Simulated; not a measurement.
Cu I, configuration [Ar] 3d10 4s1 (the NIST ground configuration). All-electron calculation, scalar-relativistic Kohn-Sham, PBE, spin-polarised, spherical densities, point nucleus; open shells are filled with parallel spins first. Program: a radial shooting solver on a logarithmic mesh with Libxc functionals.

Unscreened Slater integrals over Kohn-Sham orbitals (hartree). They are taken over the spin-up orbitals. Empty in this configuration: 4p.

\begin{tabular}{lr}
integral & value \\ \hline
F0(4s,4s) & 0.31254 \\
F0(4s,3d) & 0.40113 \\
G2(4s,3d) & 0.051390 \\
F0(4s,3p) & 0.41344 \\
G1(4s,3p) & 0.018010 \\
F0(4s,3s) & 0.41461 \\
G0(4s,3s) & 0.012797 \\
F0(4s,4p) & 0.22923 \\
G1(4s,4p) & 0.12361 \\
F0(3d,3d) & 0.91180 \\
F2(3d,3d) & 0.40000 \\
F4(3d,3d) & 0.24518 \\
F0(3d,3p) & 1.0380 \\
F2(3d,3p) & 0.47257 \\
G1(3d,3p) & 0.58340 \\
G3(3d,3p) & 0.35012 \\
F0(3d,3s) & 1.0596 \\
G2(3d,3s) & 0.43821 \\
F0(3d,4p) & 0.25732 \\
F2(3d,4p) & 0.038785 \\
G1(3d,4p) & 0.020328 \\
G3(3d,4p) & 0.014093 \\
F0(3p,3p) & 1.2074 \\
F2(3p,3p) & 0.60091 \\
F0(3p,3s) & 1.2353 \\
G1(3p,3s) & 0.81610 \\
F0(3p,4p) & 0.26080 \\
F2(3p,4p) & 0.024224 \\
G0(3p,4p) & 0.0046783 \\
G2(3p,4p) & 0.0051433 \\
F0(3s,3s) & 1.2659 \\
F0(3s,4p) & 0.26113 \\
G1(3s,4p) & 0.0052443 \\
F0(4p,4p) & 0.18827 \\
F2(4p,4p) & 0.090622 \\
\end{tabular}

Time and hardware: the run behind this took 0.23 s (wall time) on one thread (processor not recorded).
